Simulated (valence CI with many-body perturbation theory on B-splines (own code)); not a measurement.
## Energy levels of Db C

Computed by configuration interaction combined with many-body perturbation theory (CI+MBPT): four valence electrons over a frozen Dirac-Fock core [He], a basis of 11 s, 11 p, 10 d, 8 f, 5 g, 2 h functions for each j, with the one-electron correlation potential Σ1, the two-electron term Σ2, the three-electron term Σ3, Breit, model QED; selected CI, second order for the rest (own B-spline code, finite nucleus).

No measured spectrum was set against this ion. As an estimate, large intervals hold to a few tenths of a per cent, small ones and those within an open d or f shell to about a per cent. Among the levels kept, up to 1400 cm⁻¹ of a level comes from second order outside the variational space, and about a tenth of that is noise between levels of different J, which matters for small intervals.

Levels 91 to 135 of 156, with energies above the lowest level, (2s^2 2p1/2^2) J=0. "Leading %" is the weight of the configuration and term that name the level; weights of strongly mixed levels are sums over their largest components and can fall short. In the jj column 3d3/2^4 stands for four electrons in 3d with j = 3/2.

```tsv
No.	Configuration	Term	J	E (Ry)	Leading %	Leading jj	g	Second component
91	2s 2p2 4f	3F°	4	2624.1	41	2s 2p1/2^2 4f7/2 (100 %)	1.224	16 % 2s 2p2 4f 5D°
92	2s 2p2 4f	3F°	3	2624.3	27	2s 2p1/2^2 4f7/2 (100 %)	1.028	21 % 2s 2p2 4f 3G°
93	2s2 2p 3p	3D	3	2627.2	99	2s^2 2p3/2 3p3/2 (99 %)	1.279	
94	2s2 2p 3p	1P	1	2627.3	55	2s^2 2p3/2 3p3/2 (99 %)	1.282	37 % 2s2 2p 3p 3S
95	2s2 2p 3p	3P	2	2631.0	66	2s^2 2p3/2 3p3/2 (99 %)	1.277	33 % 2s2 2p 3p 1D
96	2s2 2p 3p	1S	0	2634.4	66	2s^2 2p3/2 3p3/2 (99 %)		33 % 2s2 2p 3p 3P
97	2s2 2p 3d	3D°	2	2637.4	52	2s^2 2p3/2 3d3/2 (99 %)	1.006	21 % 2s2 2p 3d 1D°
98	2s2 2p 3d	3F°	3	2638.1	53	2s^2 2p3/2 3d3/2 (99 %)	1.017	38 % 2s2 2p 3d 1F°
99	2s2 2p 3d	3P°	1	2638.8	54	2s^2 2p3/2 3d3/2 (99 %)	1.019	39 % 2s2 2p 3d 3D°
100	2s2 2p 3d	3P°	0	2639.8	99	2s^2 2p3/2 3d3/2 (99 %)		
101	2s 2p2 3p	5D°	3	2653.4	49	2s 2p1/2 2p3/2 3p3/2 (100 %)	1.452	32 % 2s 2p2 3p 5P°
102	2s 2p2 3p	3P°	1	2654.8	28	2s 2p1/2 2p3/2 3p3/2 (100 %)	1.547	26 % 2s 2p2 3p 5P°
103	2s 2p2 3p	3F°	4	2656.0	66	2s 2p1/2 2p3/2 3p3/2 (100 %)	1.266	34 % 2s 2p2 3p 5D°
104	2s 2p2 3p	3D°	2	2656.4	45	2s 2p1/2 2p3/2 3p3/2 (100 %)	1.318	16 % 2s 2p2 3p 5P°
105	2s 2p2 3p	3P°	2	2658.3	48	2s 2p1/2 2p3/2 3p3/2 (100 %)	1.387	18 % 2s 2p2 3p 5S°
106	2s 2p2 3p	3P°	0	2658.4	77	2s 2p1/2 2p3/2 3p3/2 (100 %)		14 % 2s 2p2 3p 5D°
107	2s 2p2 3p	3D°	3	2659.6	57	2s 2p1/2 2p3/2 3p3/2 (100 %)	1.229	24 % 2s 2p2 3p 1F°
108	2s 2p2 3p	1P°	1	2660.1	43	2s 2p1/2 2p3/2 3p3/2 (100 %)	1.018	14 % 2s 2p2 3p 3D°
109	2s 2p2 3d	5F	2	2663.0	42	2s 2p1/2 2p3/2 3d3/2 (100 %)	1.118	18 % 2s 2p2 3d 3P
110	2s 2p2 3d	5F	3	2663.7	44	2s 2p1/2 2p3/2 3d3/2 (100 %)	1.100	21 % 2s 2p2 3d 3F
111	2s 2p2 3d	5D	1	2663.7	45	2s 2p1/2 2p3/2 3d3/2 (100 %)	1.124	22 % 2s 2p2 3d 5F
112	2s 2p2 3d	5D	0	2664.3	81	2s 2p1/2 2p3/2 3d3/2 (100 %)		17 % 2s 2p2 3d 3P
113	2s 2p2 3d	3G	4	2665.9	34	2s 2p1/2 2p3/2 3d3/2 (100 %)	1.071	24 % 2s 2p2 3d 1G
114	2s 2p2 3d	3D	3	2666.7	35	2s 2p1/2 2p3/2 3d3/2 (100 %)	1.183	27 % 2s 2p2 3d 3F
115	2s 2p2 3p	3D°	3	2667.0	47	2s 2p1/2 2p3/2 3p3/2 (99 %)	1.131	32 % 2s 2p2 3p 3F°
116	2s 2p2 3p	3D°	2	2667.3	37	2s 2p1/2 2p3/2 3p3/2 (100 %)	1.328	29 % 2s 2p2 3p 3P°
117	2s 2p2 3d	3D	2	2667.5	36	2s 2p1/2 2p3/2 3d3/2 (100 %)	1.243	16 % 2s 2p2 3d 5P
118	2s 2p2 3d	3P	1	2668.8	35	2s 2p1/2 2p3/2 3d3/2 (100 %)	1.621	27 % 2s 2p2 3d 5P
119	2s 2p2 3p	3P°	0	2669.2	79	2s 2p1/2 2p3/2 3p3/2 (100 %)		20 % 2s 2p2 3p 1S°
120	2s 2p2 3p	1D°	2	2669.2	43	2s 2p1/2 2p3/2 3p3/2 (98 %)	1.062	20 % 2s 2p2 3p 3D°
121	2s 2p2 3p	3S°	1	2669.8	33	2s 2p1/2 2p3/2 3p3/2 (100 %)	1.366	25 % 2s 2p2 3p 3D°
122	2s 2p2 3p	3P°	1	2670.2	48	2s 2p1/2 2p3/2 3p3/2 (99 %)	1.132	28 % 2s 2p2 3p 1P°
123	2s2 2p 3d	3F°	4	2673.4	99	2s^2 2p3/2 3d5/2 (99 %)	1.202	
124	2s2 2p 3d	1D°	2	2674.9	44	2s^2 2p3/2 3d5/2 (97 %)	1.183	42 % 2s2 2p 3d 3P°
125	2s 2p2 3d	3F	2	2675.6	67	2s 2p1/2 2p3/2 3d3/2 (100 %)	0.801	9 % 2s 2p2 3d 1D
126	2s 2p2 3d	3G	3	2675.7	49	2s 2p1/2 2p3/2 3d3/2 (100 %)	0.851	25 % 2s 2p2 3d 1F
127	2s2 2p 3d	3D°	3	2676.4	68	2s^2 2p3/2 3d5/2 (98 %)	1.189	28 % 2s2 2p 3d 1F°
128	2s 2p2 3d	3D	1	2676.7	35	2s 2p1/2 2p3/2 3d3/2 (100 %)	0.682	24 % 2s 2p2 3d 1P
129	2s 2p2 3d	3F	2	2677.9	31	2s 2p1/2 2p3/2 3d3/2 (100 %)	0.958	21 % 2s 2p2 3d 1D
130	2s 2p2 3d	3D	1	2677.9	51	2s 2p1/2 2p3/2 3d3/2 (100 %)	0.845	20 % 2s 2p2 3d 1P
131	2s2 2p 3d	1P°	1	2678.3	59	2s^2 2p3/2 3d5/2 (98 %)	1.099	28 % 2s2 2p 3d 3P°
132	2s 2p2 3d	3P	0	2678.9	77	2s 2p1/2 2p3/2 3d3/2 (100 %)		23 % 2s 2p2 3d 1S
133	2s 2p2 3d	5D	4	2698.8	44	2s 2p1/2 2p3/2 3d5/2 (100 %)	1.340	37 % 2s 2p2 3d 5F
134	2s 2p2 3d	3G	5	2701.6	66	2s 2p1/2 2p3/2 3d5/2 (100 %)	1.207	34 % 2s 2p2 3d 5F
135	2s 2p2 3d	3P	2	2701.6	29	2s 2p1/2 2p3/2 3d5/2 (99 %)	1.300	21 % 2s 2p2 3d 3F
```

Timing: the run behind this took 2.8 min on one thread of Arm Neoverse N1. The host was shared, so the time is rough.
